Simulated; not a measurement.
Isolated molecules relaxed with PBE0-D4/def2-TZVP; ΔE leaves out vibrations. CCSD(T)/CBS is the MP2 limit (def2-TZVPP, def2-QZVPP) plus CCSD(T) − MP2 in def2-TZVPP, frozen cores. This one scheme is used for every species. DFT in def2-TZVPP. B3LYP here is the variant with VWN-RPA as its local correlation; programs differ in this. def2 core potentials past Kr. For Te outer-core shells are correlated without core-valence functions, which leaves a few kJ/mol of doubt a bond. Each species was taken in one conformer, which may not be the lowest.

Consider the formal exchange of groups at a Te–C bond: `C[Te]C(C)=N` + `BC` → `CB[Te]C` + `CC=N`.

```json
{"level": "B3LYP-D4", "ΔE (kJ/mol)": "-90.3"}
{"level": "ωB97M-V", "ΔE (kJ/mol)": "-96.2"}
{"level": "B2PLYP", "ΔE (kJ/mol)": "-95.2"}
{"level": "PBE0", "ΔE (kJ/mol)": "-102.1"}
{"level": "B3LYP", "ΔE (kJ/mol)": "-94.8"}
{"level": "CCSD(T)/def2-TZVPP", "ΔE (kJ/mol)": "-99.9"}
{"level": "MP2/def2-QZVPP", "ΔE (kJ/mol)": "-93.9"}
{"level": "CCSD/CBS(def2)", "ΔE (kJ/mol)": "-98.6"}
```

(1) What does CCSD(T)/CBS give? (Estimate.)

Largest T1 diagnostic among the species: 0.013.

Answers

(1) Computed: -97.3 kJ/mol. The listed levels differ from it by 7.0, 1.1, 2.1, -4.8, 2.5, -2.6, 3.4, -1.3 kJ/mol.

The D4 term adds +4.5 kJ/mol with B3LYP and +2.3 kJ/mol with PBE0; it sums over pairs of atoms, weighted by their polarisabilities, and B3LYP, whose exchange is more repulsive, gets the larger term. From PBE to PBE0 (25 % exact exchange), in def2-TZVPP and without D4, ΔE moves by −4.4 kJ/mol.

CCSD(T)/CBS has its own doubt, a few kJ/mol and more with outer-core shells, so smaller differences from it don't rank the levels.

Wall times of runs on species here (7 to 12 atoms): PBE0-D4/def2-TZVPP single point (4 runs), 1.1 to 19 s each on 2 to 4 threads; CCSD(T)/def2-QZVPP single point, 6.5 s on one NVIDIA H100 GPU, with 2 threads; MP2/def2-QZVPP single point (3 runs), 6.5 s to 2.2 min each on 2 to 4 threads; CCSD(T)/def2-TZVPP single point (4 runs), 7 s to 16 min each on 2 to 4 threads. They ran on AMD EPYC or Arm Neoverse V1 (where recorded). Some hosts and some GPUs were shared, so the times are rough. The program was a development build.
